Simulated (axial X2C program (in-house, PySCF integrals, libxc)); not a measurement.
**Spin–orbit effects down a group: molecules with Li, CCSD(T)**

All values come from calculations with an axial X2C code built on PySCF integrals, spin-free (one-electron X2C) or two-component (2c: spin–orbit coupling with atomic mean-field Coulomb and Gaunt terms, which also bring small scalar terms), in Dyall basis sets with cores contracted in-house; open shells are unrestricted.

Basis sets: At dyall-cv3z, Br dyall-cv3z, F dyall-av3z, I dyall-cv3z, Li dyall-cv3z. Frozen shells (counts by l): LiF F 1s, Li 1s, 8 electrons correlated; LiBr Br 3s2p1d, Li 1s, 8 electrons correlated; LiI I 4s3p2d, Li 1s, 8 electrons correlated; LiAt At 5s4p3d1f, Li 1s, 8 electrons correlated. Coupled cluster in natural virtuals with an MP2 remainder. Where the outer core of a metal is frozen, bonds come out longer and ionisation energies lower.

```tsv
molecule	spin-free state	Re (Å)	ωe (cm⁻¹)	De (eV)	2c state	Re 2c (Å)	ωe 2c (cm⁻¹)	De 2c (eV)
LiF	M_S = 0, Λ = 0	1.581	889.2	5.85	Ω = 0	1.581	889.0	5.83
LiBr	M_S = 0, Λ = 0	2.193	553.4	4.19	Ω = 0	2.194	552.8	4.05
LiI	M_S = 0, Λ = 0	2.422	486.0	3.64	Ω = 0	2.424	484.6	3.36
LiAt	M_S = 0, Λ = 0	2.509	455.2	3.34	Ω = 0	2.525	440.3	2.58
```

Work out the shifts from the spin-free to the two-component result.



```tsv
molecule	2c state	ΔRe (Å)	Δωe (cm⁻¹)	ΔDe (eV)
LiF	Ω = 0	0.000	-0.2	-0.02
LiBr	Ω = 0	0.001	-0.6	-0.14
LiI	Ω = 0	0.002	-1.4	-0.28
LiAt	Ω = 0	0.016	-14.9	-0.76
```

Shifts of one unit in the last digit are rounding.

Each entry is the lowest single determinant of a limited PBE0 search at one distance. De goes to single-determinant-based atoms at the same level (for ions the charge split of lowest energy) and is withheld (n/a) where an atom does not fit its ground term or J level. Main or longest-lived isotopes.

Time and hardware: 8 timed runs behind this (inputs of 2 atoms) took 4.8 to 20 s of wall time each (median 12 s), on one thread of various Arm Neoverse processors (where recorded). Some hosts were shared with other jobs.
